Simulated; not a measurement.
The numbers below are computed, except where a source is named.
Species: Cr IV. Configuration: [Ar] 3d3 (the NIST ground configuration). Level of theory: non-relativistic Kohn-Sham, revPBE, spin-unpolarised, spherical densities, point nucleus (a radial shooting solver on a logarithmic mesh with Libxc functionals).

Local quantities along the radius. ELF = 1/(1 + alpha^2) is the electron localisation function; alpha = (tau - tau_W)/tau_unif compares the Pauli kinetic energy density with that of the uniform gas; 4 pi r^2 rho is in e/bohr; r v_xc is r times the local exchange-correlation potential (hartree bohr); -r V(r) is the screened charge that the Kohn-Sham potential presents (atomic units).

r (bohr)    ELF    alpha  4 pi r^2 rho    r v_xc  -r V(r)
0.003556  1.000  0.01519         1.249   -0.1054    23.74
0.004074  1.000  0.01570         1.600   -0.1150    23.70
0.00463   1.000  0.01628         2.012   -0.1252    23.66
0.005305  1.000  0.01700         2.557   -0.1373    23.60
0.006078  1.000  0.01788         3.234   -0.1509    23.54
0.006908  1.000  0.01887         4.014   -0.1650    23.47
0.007914  1.000  0.02014         5.020   -0.1817    23.38
0.008995  1.000  0.02161         6.158   -0.1989    23.29
0.01031   0.999  0.02354         7.590   -0.2189    23.18
0.01171   0.999  0.02581         9.166   -0.2395    23.07
0.01342   0.999  0.02886         11.09   -0.2630    22.93
0.01537   0.999  0.03280         13.26   -0.2883    22.77
0.01747   0.999  0.03765         15.49   -0.3134    22.60
0.02002   0.998  0.04450         18.02   -0.3412    22.40
0.02275   0.997  0.05325         20.44   -0.3682    22.19
0.02607   0.996  0.06616         22.95   -0.3971    21.93
0.02963   0.993  0.08346         25.08   -0.4237    21.67
0.03394   0.988   0.1104         26.92   -0.4506    21.35
0.03889   0.978   0.1513         28.14   -0.4749    21.00
0.0442    0.957   0.2107         28.58   -0.4944    20.64
0.05063   0.912   0.3099         28.24   -0.5105    20.22
0.05755   0.828   0.4566         27.22   -0.5206    19.79
0.06593   0.675   0.6944         25.61   -0.5259    19.29
0.07494   0.497    1.005         23.95   -0.5267    18.78
0.08585   0.346    1.374         22.51   -0.5251    18.18
0.09836   0.276    1.618         21.90   -0.5286    17.55
0.1118    0.286    1.581         22.40   -0.5528    16.93
0.1281    0.373    1.296         24.12   -0.6119    16.26
0.1456    0.514   0.9728         26.54   -0.6849    15.60
0.1668    0.667   0.7060         29.22   -0.7603    14.86
0.1895    0.769   0.5487         30.99   -0.8193    14.14
0.2172    0.824   0.4622         31.18   -0.8624    13.34
0.2488    0.835   0.4449         29.13   -0.8799    12.53
0.2828    0.797   0.5045         25.33   -0.8688    11.76
0.324     0.660   0.7177         20.16   -0.8270    10.94
0.3682    0.408    1.204         15.43   -0.7666    10.15
0.4218    0.190    2.067         11.76   -0.6911    9.307
0.4794    0.142    2.456         10.23   -0.6448    8.526
0.5493    0.242    1.772         10.50   -0.7638    7.850
0.6293    0.499    1.002         11.81   -0.8893    7.181
0.7153    0.706   0.6459         12.88   -0.9792    6.550
0.8195    0.796   0.5063         12.96    -1.039    5.912
0.9314    0.810   0.4837         11.77    -1.051    5.365
1.067     0.778   0.5342         9.474    -1.018    4.863
1.213     0.698   0.6573         6.942   -0.9478    4.470
1.389     0.546   0.9125         4.462   -0.8370    4.129
1.592     0.338    1.398         2.569   -0.7044    3.856
1.809     0.165    2.246         1.392   -0.5893    3.666
2.073     0.062    3.905        0.6639   -0.5082    3.542
2.356     0.022    6.702        0.3062   -0.4706    3.485
2.699     0.007    12.01        0.1234   -0.4432    3.449
3.068     0.002    21.35       0.04737   -0.3996    3.401
3.514     0.001    42.15       0.01482   -0.3217    3.322
4.026     0.000    93.72      0.003825   -0.2284    3.228
4.576     0.000    229.8     0.0008610   -0.1485    3.148
5.243     0.000    717.1     0.0001347  -0.08444    3.084

On this mesh the ELF has minima near r = 0.098, 0.48 bohr, which separate the shells, and maxima near 0.25 (0.83), 0.93 (0.81).

The run behind this took 4.3 s of wall time on one thread (processor not recorded).
